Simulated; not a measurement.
The numbers below are computed, except where a source is named.
Task: The mean radii <r> (bohr) of the occupied orbitals of an atom or ion are listed with their occupations. Code: a radial shooting solver on a logarithmic mesh with Libxc functionals. Model: scalar-relativistic Kohn-Sham, Wu-Cohen GGA, spin-polarised, spherical densities, point nucleus.

orbital  occ.      <r>
1s up       1  0.01455
1s down     1  0.01455
2s up       1  0.06116
2s down     1  0.06116
2p up       3  0.05640
2p down     3  0.05640
3s up       1   0.1578
3s down     1   0.1578
3p up       3   0.1611
3p down     3   0.1611
3d up       5   0.1463
3d down     5   0.1463
4s up       1   0.3438
4s down     1   0.3438
4p up       3   0.3687
4p down     3   0.3687
4d up       5   0.3843
4d down     5   0.3843
4f up       7   0.3877
4f down     7   0.3877
5s up       1   0.7312
5s down     1   0.7312
5p up       3   0.8254
5p down     3   0.8254
5d up       5   0.9959
5d down     5   0.9958
6s up       1    1.670
6s down     1    1.669
6p up       3    2.070
6p down     3    2.065
7p up       1    5.592

Name the element and its charge. Open shells, if any, are filled with parallel spins first.

Result: Z = 88, radium, charge +1: Ra+ in [Rn] 7p1. The 1s radius gives Z: for a bare nucleus <r> = (2 gamma + 1)/(2Z) with gamma = sqrt(1 - (Z/c)^2), 0.01439 bohr for Z = 88, and screening makes it slightly larger (0.01455 here). The occupations add up to 87, and the charge is Z minus that.

The run behind this needed 0.47 s of wall time on one thread (processor not recorded).
